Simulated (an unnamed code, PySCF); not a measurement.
This unnamed-code input computes a CAM-B3LYP/def2-TZVPD energy:

Unnamed-code input:
```yaml
crystal:
  periodic: [false, false, false]
  atoms:
    - {symbol: Li, position_ang: [1.28259061, 0.02236053, -0.00513137]}
    - {symbol: Cl, position_ang: [-0.03105679, 1.77987029, -0.00668596]}
    - {symbol: Li, position_ang: [-1.28259061, -0.02236053, 0.00513137]}
    - {symbol: Cl, position_ang: [0.03105679, -1.77987029, 0.00668596]}
basis:
  gaussian:
    orbitals: def2-TZVPD
hamiltonian:
  xc: {name: CAM-B3LYP}
output: {forces: true}
```

Question: Write an input for the same energy in PySCF and say what it gives.

Answer: 
```python
from pyscf import gto, scf, dft

mol = gto.M(
    atom='''
    Li    1.28259061    0.02236053   -0.00513137
    Cl   -0.03105679    1.77987029   -0.00668596
    Li   -1.28259061   -0.02236053    0.00513137
    Cl    0.03105679   -1.77987029    0.00668596
    ''',
    basis='def2-tzvpd',
    charge=0,
    spin=0,
    verbose=4,
)

mf = dft.RKS(mol, xc='camb3lyp').density_fit(auxbasis='def2-universal-jkfit')
mf.grids.level = 3
mf.conv_tol = 1e-9
mf.max_cycle = 100
mf.max_memory = 1500
mf.kernel()
if not mf.converged:
    mf = mf.newton()
    mf.kernel(mf.make_rdm1())
mf.analyze()
```
It gives -935.70677 Eh, and the unnamed code -935.70669 Eh, a difference of 0.08 mEh, from the treatment of integrals and grids.
